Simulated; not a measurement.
Values are calculated unless marked as measured or tabulated.
Correlation energies from several functionals, in hartree. Species: Tl+ [Hg]; Cu+ [Ar] 3d10; He [He]; O+ [He] 2s2 2p3. Level of theory: non-relativistic Kohn-Sham, exchange-only PBE, spin-polarised, spherical densities, point nucleus (a radial shooting solver on a logarithmic mesh with Libxc functionals). Every spin shell is full or empty, so the densities are truly spherical. Functionals are evaluated on that one density, not self-consistently.

functional,Tl+,Cu+,He,O+
PW92,-8.3920,-2.5116,-0.11146,-0.45859
VWN5,-8.4261,-2.5235,-0.11184,-0.46123
PZ,-8.3992,-2.5070,-0.11128,-0.45155
PBE,-4.9413,-1.3234,-0.040731,-0.18700
PBEsol,-5.5296,-1.5161,-0.051265,-0.22552
PW91,-5.3004,-1.4373,-0.044630,-0.20811
TPSS,-4.9397,-1.3266,-0.042051,-0.19231
revTPSS,-4.9814,-1.3476,-0.045168,-0.20008
SCAN,-4.9774,-1.3393,-0.037627,-0.18898
B95,-6.1343,-1.5829,-0.041450,-0.20721
Tao-Mo,-4.8321,-1.2610,-0.028394,-0.16062

Time and hardware: 4 timed runs behind this took 0.05 to 0.2 s of wall time each, on one thread (processor not recorded).
